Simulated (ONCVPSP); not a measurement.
# Hardness and transferability of assorted potentials

Generated with ld1.x 7.5 (TM, RRKJ, ultrasoft, PAW), atompaw 4.2 or ONCVPSP 4.0.1. The cutoff is in Ry: for ld1.x and atompaw files where the sum of valence levels is converged to 10 mRy in a Bessel basis, for ONCV files where the hardest occupied wave has 1 mHa per electron of residual kinetic energy. The error is the largest all-electron minus pseudo excitation energy over each file’s own test configurations (ionisations up to +4, promotions, holes and added fractions of an electron), all of which were solved. The labels leave out finer settings (local radius, basis sizes, second energies), which also bear on the numbers. Spin-polarised tests are not counted. The rows are a selection from randomly drawn settings: files with unsolved tests, undetermined cutoffs or missed reference levels are left out.

A true bound ghost makes a file unfit for plane-wave use even where its test errors are small: the radial tests pick states by their node count and pass the ghost by.

| element | potential | cutoff (Ry) | largest error (meV) | bound ghosts |
| --- | --- | --- | --- | --- |
| B | ONCV, PBEsol, scalar-relativistic, rc 1.60/2.50/2.50 (spd), local smoothed, core correction yes, reference 2s2 2p0.75, qcut 4.5/4.8/4.4, projectors 2/2/1 | 18 | +124 | none |
| N | ONCV, PBE, scalar-relativistic, rc 0.80/1.75 (sp), local smoothed, core correction yes, reference 2s2 2p2, qcut 6.8/7.1, projectors 2/2 | 93 | +969 | none |
| Sc | ONCV, LDA (Perdew-Wang 92), scalar-relativistic, rc 1.65/1.45/2.25 (spd), local smoothed, core correction no, reference 3s2 3p6 3d1 4s1, qcut 9.6/8.9/6.2, projectors 2/3/2 | 52 | +254 | none |
| Cr | ONCV, PBE, scalar-relativistic, rc 0.95/1.20/1.40/1.15 (spdf), local smoothed, core correction yes, reference 3s2 3p6 3d4, qcut 8.8/13.6/10.7/10.6, projectors 1/2/2/2 | 101 | +78 | none |
| Se | ONCV, BLYP, fully relativistic, rc 1.45/1.05/0.85 (spd), local smoothed, core correction yes, reference 3p6 3d10 4s2 4p2, qcut 4.2/16.4/15.4, projectors 2/2/2 | 233 | +91 | s |
| Nb | ONCV, LDA (Perdew-Zunger), fully relativistic, rc 2.05/1.80/1.80 (spd), local d, core correction yes, reference 4s2 4p6 4d4 5s0.75 5p0.25, qcut 5.3/7.7/8.9, projectors 2/2/0 | 38 | -2.5 | none |
| Po | ONCV, LDA (Perdew-Wang 92), scalar-relativistic, rc 1.35/1.65/1.70/1.55 (spdf), local smoothed, core correction no, reference 5s2 5p6 5d10 6s2 6p3.5, qcut 6.7/9.7/8.8/7.4, projectors 2/2/2/2 | 74 | -653 | none |

Q: Fill in the row for Nb: ONCV, PBEsol, fully relativistic, rc 1.40/1.40/1.85 (spd), local smoothed, core correction yes, reference 4s2 4p6 4d3, qcut 7.8/5.9/4.5, projectors 1/2/2.

A: cutoff 143 Ry, largest error +85 meV, bound ghosts: none.

Q: Fill in the row for Cl: ONCV, PBE, scalar-relativistic, rc 1.20/1.40 (sp), local smoothed, core correction yes, reference 3s2 3p4, qcut 5/5.6, projectors 2/2.

A: cutoff 54 Ry, largest error +32 meV, bound ghosts: none.

Timing: 9 timed runs behind this needed 2.9 to 8 s of wall time each (median 5 s), on one thread (processor not recorded).
